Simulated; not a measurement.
Results of a calculation; reference values are marked as such.
Question: The mean radii <r> (bohr) of the occupied orbitals of an atom or ion are listed with their occupations. Code: a radial shooting solver on a logarithmic mesh with Libxc functionals. Model: Dirac Kohn-Sham, PBE, spin-unpolarised, spherical densities, point nucleus.

| orbital | occ. | <r> |
|---|---|---|
| 1s1/2 | 2 | 0.01431 |
| 2s1/2 | 2 | 0.05904 |
| 2p1/2 | 2 | 0.04802 |
| 2p3/2 | 4 | 0.05764 |
| 3s1/2 | 2 | 0.1473 |
| 3p1/2 | 2 | 0.1378 |
| 3p3/2 | 4 | 0.1529 |
| 3d3/2 | 1.2 | 0.1306 |
| 3d5/2 | 1.8 | 0.1352 |

Name the element and its charge. Open shells, if any, are shared by 2j + 1.

Answer: Z = 89, actinium, charge +68: Ac68+ in [Ar] 3d3. The 1s radius gives Z: for a bare nucleus <r> = (2 gamma + 1)/(2Z) with gamma = sqrt(1 - (Z/c)^2), 0.01416 bohr for Z = 89, and screening makes it slightly larger (0.01431 here). The occupations add up to 21, and the charge is Z minus that.

Timing: the run behind this took 0.11 s of wall time on one thread (processor not recorded).
